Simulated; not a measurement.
Consider the substitution at a C–C bond: `CC(C)C=O` + `NC([SiH3])S` → `CNC([SiH3])S` + `CCC=O`.

Isolated molecules relaxed with PBE0-D4/def2-TZVP; ΔE leaves out vibrations. CBS: MP2 limit from def2 TZ/QZ plus the TZ coupled-cluster correction, frozen cores. Each species was taken in one conformer, which may not be the lowest.

```csv
species,CCSD(T)/CBS(def2) energy (Eh)
`CC(C)C=O`,-232.19217
`NC([SiH3])S`,-783.80261
`CNC([SiH3])S`,-823.05290
`CCC=O`,-192.92825
```

Task: Work out ΔE.

Result: ΔE = (-823.05290) + (-192.92825) − (-232.19217) − (-783.80261) = 0.01363 Eh = +35.8 kJ/mol.

Largest T1 diagnostic among the species: 0.013.

Wall times of runs on species here: PBE0-D4/def2-TZVP vibrational analysis (2 runs), 49 s to 2.2 min each. They ran on 4 threads of Arm Neoverse V2 or Intel Xeon Platinum 8375C. Shared hosts; development build.
